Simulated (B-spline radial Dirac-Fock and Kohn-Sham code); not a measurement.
Scattering functions of Sg⁸⁵⁺

System: the Sg⁸⁵⁺ ion in the configuration [Ar] 3d3 (predicted ground configuration).

Method: Dirac-Fock orbitals of the configuration average with a finite nucleus. Computed with a radial atomic solver. f₀ is the Fourier transform of the spherical electron density, S the Waller-Hartree incoherent function, and s = sin θ/λ.

| s (Å⁻¹) | f₀ | S |
| --- | --- | --- |
| 0 | 21.000 | 0.000 |
| 0.05 | 20.997 | 0.003 |
| 0.1 | 20.986 | 0.014 |
| 0.15 | 20.969 | 0.031 |
| 0.2 | 20.945 | 0.056 |
| 0.25 | 20.915 | 0.087 |
| 0.3 | 20.877 | 0.125 |
| 0.35 | 20.833 | 0.170 |
| 0.4 | 20.782 | 0.221 |
| 0.45 | 20.725 | 0.279 |
| 0.5 | 20.662 | 0.343 |
| 0.6 | 20.515 | 0.490 |
| 0.7 | 20.344 | 0.660 |
| 0.8 | 20.150 | 0.853 |
| 0.9 | 19.933 | 1.066 |
| 1 | 19.694 | 1.298 |
| 1.1 | 19.436 | 1.548 |
| 1.2 | 19.159 | 1.812 |
| 1.4 | 18.555 | 2.381 |
| 1.6 | 17.894 | 2.988 |
| 1.8 | 17.190 | 3.621 |
| 2 | 16.456 | 4.267 |
| 2.5 | 14.565 | 5.873 |
| 3 | 12.731 | 7.380 |
| 3.5 | 11.077 | 8.735 |
| 4 | 9.670 | 9.925 |
| 5 | 7.632 | 11.850 |
| 6 | 6.408 | 13.291 |

f₀ starts at the number of electrons, 21, and has fallen to half at s ≈ 3.70 Å⁻¹. The sum of ⟨r²⟩ over the electrons is 0.1859 bohr².
